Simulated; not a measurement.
Reactions of C$_{8}$H$_{14}$ (`CC#CCCCCC`).

Isolated molecules relaxed with PBE0-D4/def2-TZVP; ΔE leaves out vibrations. CCSD(T)/CBS adds triple-zeta CCSD(T) − MP2 to the extrapolated MP2 energy (def2 sets, frozen cores). This one scheme is used for every species. Functionals use def2-TZVPP. Triplets are unrestricted, without spin–orbit coupling. Scalar relativity is left out up to krypton. Each species was taken in one conformer, which may not be the lowest.

| reaction | B97M-V (kcal/mol) | CCSD(T)/CBS(def2) (kcal/mol) |
| --- | --- | --- |
| `CC#CCCCCC` + `C[S][Zn][SH]` → `C[S][Zn][S]C` + `CC#CCCCC` | 6.2 | 6.2 |
| `CC#CCCCCC` + ethane → `CCC#CCCCCC` + CH₄ | -2.0 | -2.3 |
| `CC#CCCCCC` + H₂ → `CC#CCCC` + ethane | -16.1 | -14.0 |
| `CC#CCCCCC` + `CCCCC(=O)O` → `CCCCC(=O)OCCC` + `CC#CCC` | 6.8 | 7.9 |
| `CC#CCCCCC` + H₂ → `CC#CCCCC` + CH₄ | -18.3 | -16.3 |
| `CC#CCCCCC` + H₂ → `CC#CC` + `CCCC` | -16.4 | -14.0 |
| `CC#CCCCCC` + H₂ → `CC#CCC` + propane | -15.8 | -13.6 |
| `CC#CCCCCC` + HCl → `CCCCCCl` + `C#CC` | 8.9 | 8.0 |
| `CC#CCCCCC` → `CC#CCCCC` + `[CH2]` (triplet) | 103.8 | 104.0 |
| `CC#CCCCCC` + H₂ → `C#CCCCCC` + CH₄ | -12.0 | -11.8 |

Largest T1 diagnostic: 0.014, for `C[S][Zn][SH]`.

Wall times of runs on species here: PBE0-D4/def2-TZVP vibrational analysis (13 runs), 0.15 s to 3.1 min each. They ran on 2 to 4 threads of various AMD EPYC, Arm Neoverse and Intel Xeon processors (where recorded), plus one NVIDIA H100 GPU for 2 of the runs. Some shared hosts and GPUs; development build.
